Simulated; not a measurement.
System: GeBrCl, charge 0, singlet. GeBrCl (SMILES [Ge]([Br])[Cl]).
B3LYP-D3(BJ)/def2-TZVP minimum from the program:
```xyz
3

Ge     0.3287     0.2675     0.9089
Cl     1.0849     1.8281    -0.4511
Br    -0.8275    -1.1325    -0.6119
```
Charge 0, spin multiplicity 1.

Wanted: atomisation energy (electronic, to ground-state atoms), in kcal/mol. UHF or UKS for unpaired electrons; spin-orbit terms are left out. Cores are frozen in correlated methods (noble-gas shells, and filled d and f shells in the p block). No relativity. CBS(X,Y): correlation extrapolated as X^-3, Hartree-Fock from the larger set. A bracket is a step between two methods taken in the basis named. Spin-orbit terms, left out, reach several kcal/mol for Br and I, and more for heavier atoms.

CCSD(T)/CBS(def2-TZVPP,def2-QZVPP) + [CCSDT(Q) - CCSD(T)]/def2-TZVPP gives 180.7 kcal/mol.

### Question
What does PBE/def2-TZVPD give here, and how do the other levels compare?

### Answer
PBE gives 188.5 kcal/mol, 7.8 kcal/mol above it. Differences of the others: PBE0/def2-TZVPD 0.4; wB97M-V/def2-TZVPD -0.5; CCSD(T)/CBS(def2-TZVPP,def2-QZVPP) -0.3 kcal/mol.
